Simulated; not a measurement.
Reactions of `C[B]([InH2])CF`.

Computed with an electronic-structure code on PBE0-D4/def2-TZVP structures; ΔE is electronic, products minus reactants. CCSD(T)/CBS adds triple-zeta CCSD(T) − MP2 to the extrapolated MP2 energy (def2 sets, frozen cores). This one scheme is used for every species. Elements past krypton have def2 core potentials. For In outer-core shells are correlated without core-valence functions, which leaves a few kJ/mol of doubt a bond. One conformer a species, not always the lowest.

**Question.** Order these by ΔE at CCSD(T)/CBS, lowest first. (Best estimate.)
A. `C[B]([InH2])CF` + H₂ → `C[B](C)[InH2]` + H–F
B. `C[B]([InH2])CF` + dimethylamine → `C[N](C)[InH2]` + `CBCF`
C. `C[B]([InH2])CF` + HCl → `CB(Cl)CF` + `[InH3]`
D. `C[B]([InH2])CF` + `CC=N` → `C/C=[N]\[InH2]` + `CBCF`
E. `C[B]([InH2])CF` + `[SiH3]OCS` → `[SiH3]O[CH](S)[InH2]` + `CBCF`
F. `C[B]([InH2])CF` + H₂S → `CB(S)CF` + `[InH3]`
G. `C[B]([InH2])CF` + `C[SiH2]N` → `C[SiH2]NCF` + `C[BH][InH2]`

**Answer.** A (-1.12 eV), C (-1.00 eV), F (-0.90 eV), B (-0.27 eV), D (-0.10 eV), E (+0.12 eV), G (+0.52 eV).

Largest T1 diagnostic: 0.017, for `C/C=[N]\[InH2]`.

Wall-clock times of runs on species here: PBE0-D4/def2-TZVP vibrational analysis (16 runs), 0.15 s to 3.6 min each. They ran on 2 to 4 threads of various Arm Neoverse and Intel Xeon processors (where recorded). Some shared hosts; development build.
